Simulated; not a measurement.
All-electron atom: the thorium ion Th26+ in [Kr] 4d10 4f14 5s2 5p2 (the NIST ground configuration). Method: scalar-relativistic Kohn-Sham, SCAN, spin-polarised, spherical densities, finite nucleus; open shells are filled with parallel spins first (spin-orbit coupling, left out, can overturn this in heavy ions); meta-GGA in the generalised Kohn-Sham scheme; Fermi nuclear charge, rms radius 5.7848 fm; computed with a radial shooting solver on a logarithmic mesh with Libxc functionals.

Normalised radial functions P(r) = r R(r), r in bohr:

r	5s down
0.002064	0.2290
0.002688	0.2593
0.0035	0.2861
0.004557	0.3040
0.005886	0.3058
0.007665	0.2824
0.009981	0.2224
0.013	0.1168
0.01692	-0.0353
0.02204	-0.2175
0.02846	-0.3812
0.03706	-0.4634
0.04826	-0.3719
0.06284	-0.0660
0.08183	0.3622
0.1066	0.6466
0.1376	0.4873
0.1792	-0.1665
0.2334	-0.8323
0.3039	-0.7843
0.3957	0.1491
0.5111	1.2048
0.6656	1.5286
0.8667	1.0036
1.128	0.3587
1.469	0.0637
1.913	0.0048

5s down: eigenvalue -865.39 eV, 4 radial nodes at r = 0.0160, 0.0656, 0.169, 0.383 bohr, <r> = 0.647 bohr, 90 % of the charge inside 0.902 bohr.

Empty levels of this run are not shown, since the potential may be unsettled where no density lies.

Timing: the calculation behind this took 0.22 s of wall time on one thread (processor not recorded).
